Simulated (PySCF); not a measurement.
A species of formula C5H11O2P has this rotational fingerprint, computed with PBE0/pcSseg-1 in PySCF (dipole) on a GFN2-xTB geometry, gas phase:

* Rotational constants: A = 2201, B = 1706, C = 1106 MHz
* Dipole components: |μa| = 0.16 D, |μb| = 2.92 D, |μc| = 0.90 D
* Inertial defect: -68.70 u·Å²
* κ: 0.10

Task: Which candidate fits, each taken in the one conformer that was computed?
A. `[CH3:1][O:2][CH2:3][P@@H:4](=[O:5])[CH:6]1[CH2:7][CH2:8]1` with C1–O2–C3–P4 179°, O2–C3–P4–O5 171°, C3–P4–C6–C7 66°
B. `[CH2:1]=[CH:2][P@@:3](=[O:4])([CH2:5][CH3:6])[CH2:7][OH:8]` with C1–C2–P3–O4 -1°, C2–P3–C5–C6 -74°, C2–P3–C7–O8 175°, P3–C7–O8–H -47°
C. `[CH3:1][CH2:2][P@@:3](=[O:4])([OH:5])[CH:6]1[CH2:7][CH2:8]1` with C1–C2–P3–O4 60°, C2–P3–O5–H -123°, C2–P3–C6–C7 -147°
D. `[CH3:1][O:2][C@@H:3]1[CH2:4][CH2:5][CH2:6][P@H:7]1=[O:8]` with C1–O2–C3–C4 -174°, O2–C3–C4–C5 -91°, C3–C4–C5–C6 -50°, C4–C5–C6–P7 45°, C5–C6–P7–O8 -151°
E. `[CH3:1][P:2]1(=[O:3])[CH2:4][CH2:5][O:6][CH2:7][CH2:8]1` with C1–P2–C4–C5 166°, P2–C4–C5–O6 -63°, C4–C5–O6–C7 70°, C5–O6–C7–C8 -70°

Result: D. It is CO[C@@H]1CCC[P@H]1=O, an asymmetric top, point group C1. The candidates at the same level (rigid rotor, commonest isotopes):

```
              SMILES  A (MHz)  B (MHz)  C (MHz)  μa (D)  μb (D)  μc (D)  Δ (u·Å²)  point group           rotor
 CC[P@@](=O)(O)C1CC1     2416     1386     1176    0.93    1.96    1.69   -144.16           C1  asymmetric top
  C=C[P@@](=O)(CC)CO     1971     1472     1081    1.88    0.36    2.91   -132.48           C1  asymmetric top
       CP1(=O)CCOCC1     2846     1438     1294    0.34    0.00    3.14   -138.38           Cs  asymmetric top
  COC[P@@H](=O)C1CC1     2259     1268    866.7    2.36    3.47    0.34    -39.32           C1  asymmetric top
CO[C@@H]1CCC[P@H]1=O     2201     1706     1106    0.16    2.92    0.90    -68.70           C1  asymmetric top
```

`CC[P@@](=O)(O)C1CC1` has B 19 % too low; `COC[P@@H](=O)C1CC1` has B 26 % too low; `C=C[P@@](=O)(CC)CO` has B 14 % too low; `CP1(=O)CCOCC1` has A 29 % too high. No structure here is proved a minimum.

Run times: 5 timed runs behind this (PBE0/pcSseg-1 NMR shielding; inputs of 19 atoms) took 28 s to 1.9 min of wall time each (median 32 s), on one thread of Arm Neoverse V1 or Intel Xeon Platinum 8559C (where recorded). Some hosts were shared with other jobs.
